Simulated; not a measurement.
The numbers below are computed, except where a source is named.
Kinetic energies: the exact non-interacting value of the Kohn-Sham orbitals and orbital-free approximations, in hartree. Species: Kr3+ [Ar] 3d10 4s2 4p3; Bh [Rn] 5f14 6d5 7s2; K+ [Ar]. Level of theory: non-relativistic Kohn-Sham, PBE, spin-polarised, spherical densities, point nucleus (a radial shooting solver on a logarithmic mesh with Libxc functionals). Every spin shell is full or empty, so the densities are truly spherical. Functionals are evaluated on that one density, not self-consistently.

[
 {"functional": "exact", "Kr3+": "2749.23", "Bh": "36733.1", "K+": "598.913"},
 {"functional": "Thomas-Fermi", "Kr3+": "2587.4", "Bh": "35194", "K+": "557.09"},
 {"functional": "TF + vW", "Kr3+": "3864.2", "Bh": "46981", "K+": "901.70"},
 {"functional": "TF + vW/5", "Kr3+": "2842.8", "Bh": "37552", "K+": "626.01"},
 {"functional": "LC94", "Kr3+": "2750.2", "Bh": "36749", "K+": "599.71"},
 {"functional": "APBEK", "Kr3+": "2752.3", "Bh": "36754", "K+": "600.43"},
 {"functional": "revAPBEK", "Kr3+": "2758.2", "Bh": "36797", "K+": "602.36"},
 {"functional": "Thakkar", "Kr3+": "2735.9", "Bh": "36422", "K+": "598.07"},
 {"functional": "LKT", "Kr3+": "3349.8", "Bh": "41977", "K+": "769.82"},
 {"functional": "DePristo-Kress", "Kr3+": "2747.0", "Bh": "36662", "K+": "599.31"}
]

Timing: 3 timed runs behind this needed 0.19 to 0.51 s of wall time each, on one thread (processor not recorded).
